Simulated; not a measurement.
BH5O (SMILES B.O), charge 0, multiplicity 1, relaxed at each level with the program; harmonic frequencies from differences of analytic forces, average atomic masses, frozen cores.

Give the equilibrium geometry, the harmonic frequencies and the zero-point energy at HF/def2-TZVPP.


(charge 0, multiplicity 1):
```xyz
7

B      0.9056     0.0808     0.3919
H      1.2683    -1.0598     0.3903
H      1.4162     0.8031    -0.4215
H      0.6613     0.5701     1.4566
O     -0.7354    -0.1035    -0.2604
H     -0.7226    -0.4929    -1.1189
H     -1.1769     0.7273    -0.3207
```
Frequencies (cm⁻¹): 143, 324, 567, 637, 953, 1024, 1263, 1279, 1290, 1759, 2560, 2620, 2647, 4099, 4196. Zero-point energy 36.26 kcal/mol.

Give the equilibrium geometry, the harmonic frequencies and the zero-point energy at CCSD(T)/cc-pVDZ.


(charge 0, multiplicity 1):
```xyz
7

B      0.868     0.073     0.382
H      1.270    -1.076     0.388
H      1.370     0.809    -0.457
H      0.654     0.578     1.470
O     -0.754    -0.139    -0.217
H     -0.667    -0.472    -1.125
H     -1.123     0.753    -0.323
```
Frequencies (cm⁻¹): 178, 466, 639, 657, 945, 1014, 1186, 1198, 1202, 1669, 2487, 2568, 2599, 3777, 3877. Zero-point energy 34.97 kcal/mol.
